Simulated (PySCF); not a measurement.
**Highest orbital energy against ionisation energy along the 6p block**

Calculated with PySCF 2.14, no spin-orbit coupling. Each cell gives −ε(HOMO) / ΔSCF in eV; NIST values include spin-orbit coupling, (s) semi-empirical, (t) theoretical.

```tsv
species	UHF	LDA	PBE	PBE0	r2SCAN	NIST (lowest levels)
Tl (aug-cc-pVTZ-PP with ECP60MDF, ECP)	5.234 / 5.007	2.754 / 5.581	2.686 / 5.422	3.426 / 5.438	2.898 / 5.499	6.108
Pb (aug-cc-pVTZ-PP with ECP60MDF, ECP)	6.935 / 6.567	4.000 / 7.163	3.915 / 6.980	4.791 / 7.017	4.190 / 7.095	7.417
Bi (aug-cc-pVTZ-PP with ECP60MDF, ECP)	8.682 / 8.219	5.280 / 8.761	5.194 / 8.576	6.204 / 8.648	5.554 / 8.767	7.286
Po (aug-cc-pVTZ-PP with ECP60MDF, ECP)	7.953 / 7.266	5.141 / 8.602	4.975 / 8.303	5.927 / 8.284	5.171 / 8.249	8.418
At (aug-cc-pVTZ-PP with ECP60MDF, ECP)	9.768 / 8.984	6.511 / 10.259	6.340 / 9.953	7.416 / 9.966	6.589 / 9.930	9.318
Rn (aug-cc-pVTZ-PP with ECP60MDF, ECP)	11.632 / 10.769	7.903 / 11.924	7.737 / 11.622	8.942 / 11.679	8.070 / 11.680	10.748
```

**Question.** How far is −ε(HOMO) from ΔSCF on average for each method, and why?

**Answer.** UHF 0.57 eV; LDA -3.45 eV; PBE -3.33 eV; PBE0 -2.39 eV; r2SCAN -3.12 eV. Hartree-Fock orbital energies lack relaxation and so exceed the ΔSCF value; semilocal functionals have convex E(N) from self-interaction, so their HOMO lies far too high; exact exchange moves hybrids part of the way back.
